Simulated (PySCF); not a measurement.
PySCF was given this input:
```python
from pyscf import gto, scf, dft

mol = gto.Mole()
mol.atom = '''
    B     0.226006    0.210401    0.206811
    F     0.352340    1.543604    0.022610
    F     0.722855   -0.203350    1.393985
    Cl   -1.411887   -0.468234   -0.215190
    N     1.260486   -0.475419   -0.945873
    H     1.250234   -1.486611   -0.828334
    H     2.200699   -0.109812   -0.801994
    H     0.920960   -0.229960   -1.873739
'''
mol.basis = 'cc-pvdz'
mol.charge = 0
mol.spin = 0
mol.verbose = 4
mol.max_memory = 1800
mol.build()

mf = dft.RKS(mol)
mf.xc = 'b3lyp'
mf = mf.density_fit(auxbasis='def2-universal-jkfit')
mf.kernel()
```

Give the dipole moment at the level DF-B3LYP/cc-pVDZ (PySCF).

6.22 D

Estimate the Mulliken (on the basis functions themselves) charges in atom order that DF-B3LYP/cc-pVDZ returns for this input.

B1 0.12, F2 -0.16, F3 -0.16, Cl4 -0.27, N5 0.06, H6 0.13, H7 0.13, H8 0.13

Give the nuclear repulsion energy at the level DF-B3LYP/cc-pVDZ.

234.6977 Eh

Predict the HOMO energy from DF-B3LYP/cc-pVDZ.

-7.87 eV
